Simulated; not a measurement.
Reaction (redistribution): `C[N](C)[InH][Br]` + `O[SiH2]B(O)F` → `C[N](C)[InH][OH]` + `O[SiH2]B(F)Br`

Calculated with an electronic-structure code (gas phase, PBE0-D4/def2-TZVP geometries, no zero-point term in ΔE). CBS: MP2 limit from def2 TZ/QZ plus the TZ coupled-cluster correction, frozen cores. Functionals use def2-TZVPP. B3LYP here is the variant with VWN-RPA as its local correlation; programs differ in this. HSE06 is defined as in plane-wave codes. Elements past krypton have def2 core potentials. For Br, In outer-core shells are correlated without core-valence functions, which leaves a few kJ/mol of doubt a bond. Scalar relativity is left out up to krypton. One conformer a species, not always the lowest.

```json
{"level": "LDA (SPW92)", "ΔE (kcal/mol)": "40.9", "difference from CCSD(T)/CBS": "0.4"}
{"level": "revPBE-D4", "ΔE (kcal/mol)": "37.8", "difference from CCSD(T)/CBS": "-2.7"}
{"level": "BLYP-D4", "ΔE (kcal/mol)": "39.1", "difference from CCSD(T)/CBS": "-1.4"}
{"level": "r2SCAN-D4", "ΔE (kcal/mol)": "40.9", "difference from CCSD(T)/CBS": "0.4"}
{"level": "B97M-V", "ΔE (kcal/mol)": "41.3", "difference from CCSD(T)/CBS": "0.8"}
{"level": "PBE0-D4", "ΔE (kcal/mol)": "42.2", "difference from CCSD(T)/CBS": "1.7"}
{"level": "B3LYP-D4", "ΔE (kcal/mol)": "41.9", "difference from CCSD(T)/CBS": "1.4"}
{"level": "r2SCANh-D4", "ΔE (kcal/mol)": "42.0", "difference from CCSD(T)/CBS": "1.5"}
{"level": "r2SCAN0-D4", "ΔE (kcal/mol)": "43.4", "difference from CCSD(T)/CBS": "2.9"}
{"level": "HSE06-D4", "ΔE (kcal/mol)": "42.2", "difference from CCSD(T)/CBS": "1.7"}
{"level": "CAM-B3LYP-D4", "ΔE (kcal/mol)": "43.0", "difference from CCSD(T)/CBS": "2.5"}
{"level": "ωB97X-V", "ΔE (kcal/mol)": "41.9", "difference from CCSD(T)/CBS": "1.4"}
{"level": "ωB97M-V", "ΔE (kcal/mol)": "42.3", "difference from CCSD(T)/CBS": "1.8"}
{"level": "B2PLYP", "ΔE (kcal/mol)": "41.9", "difference from CCSD(T)/CBS": "1.4"}
{"level": "PBE-QIDH", "ΔE (kcal/mol)": "43.0", "difference from CCSD(T)/CBS": "2.5"}
{"level": "PBE", "ΔE (kcal/mol)": "39.5", "difference from CCSD(T)/CBS": "-1.0"}
{"level": "revPBE", "ΔE (kcal/mol)": "39.0", "difference from CCSD(T)/CBS": "-1.5"}
{"level": "r2SCAN", "ΔE (kcal/mol)": "41.0", "difference from CCSD(T)/CBS": "0.5"}
{"level": "PBE0", "ΔE (kcal/mol)": "42.5", "difference from CCSD(T)/CBS": "2.0"}
{"level": "B3LYP", "ΔE (kcal/mol)": "42.6", "difference from CCSD(T)/CBS": "2.1"}
{"level": "r2SCANh", "ΔE (kcal/mol)": "42.0", "difference from CCSD(T)/CBS": "1.5"}
{"level": "r2SCAN0", "ΔE (kcal/mol)": "43.4", "difference from CCSD(T)/CBS": "2.9"}
{"level": "HSE06", "ΔE (kcal/mol)": "42.5", "difference from CCSD(T)/CBS": "2.0"}
{"level": "BHLYP", "ΔE (kcal/mol)": "45.7", "difference from CCSD(T)/CBS": "5.2"}
{"level": "CAM-B3LYP", "ΔE (kcal/mol)": "43.3", "difference from CCSD(T)/CBS": "2.8"}
{"level": "LC-ωPBE", "ΔE (kcal/mol)": "42.1", "difference from CCSD(T)/CBS": "1.6"}
{"level": "RPA@PBE/def2-TZVPP", "ΔE (kcal/mol)": "39.4", "difference from CCSD(T)/CBS": "-1.1"}
{"level": "HF/def2-SVP", "ΔE (kcal/mol)": "53.0", "difference from CCSD(T)/CBS": "12.5"}
{"level": "MP2/def2-SVP", "ΔE (kcal/mol)": "46.4", "difference from CCSD(T)/CBS": "5.9"}
{"level": "CCSD/def2-SVP", "ΔE (kcal/mol)": "47.6", "difference from CCSD(T)/CBS": "7.1"}
{"level": "CCSD(T)/def2-SVP", "ΔE (kcal/mol)": "46.8", "difference from CCSD(T)/CBS": "6.3"}
{"level": "HF/def2-TZVPP", "ΔE (kcal/mol)": "49.2", "difference from CCSD(T)/CBS": "8.7"}
{"level": "MP2/def2-TZVPP", "ΔE (kcal/mol)": "40.7", "difference from CCSD(T)/CBS": "0.2"}
{"level": "CCSD(T)/def2-TZVPP", "ΔE (kcal/mol)": "41.2", "difference from CCSD(T)/CBS": "0.7"}
{"level": "HF/def2-QZVPP", "ΔE (kcal/mol)": "48.9", "difference from CCSD(T)/CBS": "8.4"}
{"level": "MP2/def2-QZVPP", "ΔE (kcal/mol)": "40.2", "difference from CCSD(T)/CBS": "-0.3"}
{"level": "SCS-MP2/def2-QZVPP", "ΔE (kcal/mol)": "40.6", "difference from CCSD(T)/CBS": "0.1"}
{"level": "HF/CBS(def2)", "ΔE (kcal/mol)": "48.9", "difference from CCSD(T)/CBS": "8.4"}
{"level": "MP2/CBS(def2)", "ΔE (kcal/mol)": "40.0", "difference from CCSD(T)/CBS": "-0.5"}
{"level": "CCSD/CBS(def2)", "ΔE (kcal/mol)": "41.8", "difference from CCSD(T)/CBS": "1.3"}
{"level": "CCSD(T)/CBS", "ΔE (kcal/mol)": "40.5", "difference from CCSD(T)/CBS": "0"}
```

Largest T1 diagnostic among the species: 0.016.

From BLYP to BHLYP (50 % exact exchange), in def2-TZVPP and without D4, ΔE moves by +5.5 kcal/mol. At CCSD(T), def2-SVP lies +6.3 kcal/mol from the extrapolated value and def2-TZVPP +0.7 kcal/mol. Leaving LDA and LC-ωPBE aside and taking each functional with its dispersion term where it has one, the values, not all of them listed here, spread over 7.4 kcal/mol, from revPBE-D4 to BHLYP-D4. LDA lies +1.5 kcal/mol from PBE without D4.

CCSD(T)/CBS has its own doubt, a few kJ/mol and more with outer-core shells, so smaller differences from it don't rank the levels.

Wall times of runs on species here (8 to 13 atoms): BLYP-D4/def2-TZVPP single point (4 runs), 1.6 to 2.5 s each on 2 to 4 threads, plus one NVIDIA H100 GPU for 2 of the runs; PBE0-D4/def2-TZVPP single point (4 runs), 1.6 to 3.3 s each on 2 to 4 threads, plus one NVIDIA H100 GPU for 2 of the runs; B3LYP-D4/def2-TZVPP single point (4 runs), 1.7 to 4.9 s each on 2 to 4 threads, plus one NVIDIA H100 GPU for 2 of the runs; CCSD(T)/def2-SVP single point (4 runs), 1.4 to 6.5 s each on 2 to 4 threads, plus one NVIDIA H100 GPU for 2 of the runs; wB97M-V/def2-TZVPP single point (4 runs), 4.5 to 14 s each on 2 to 4 threads, plus one NVIDIA H100 GPU for 2 of the runs; PBE0-D4/def2-TZVP vibrational analysis (4 runs), 60 s to 2.2 min each on 2 to 4 threads, plus one NVIDIA H100 GPU for 2 of the runs. They ran on various AMD EPYC and Arm Neoverse processors (where recorded). Some hosts and some GPUs were shared with other jobs. The program was a development build.
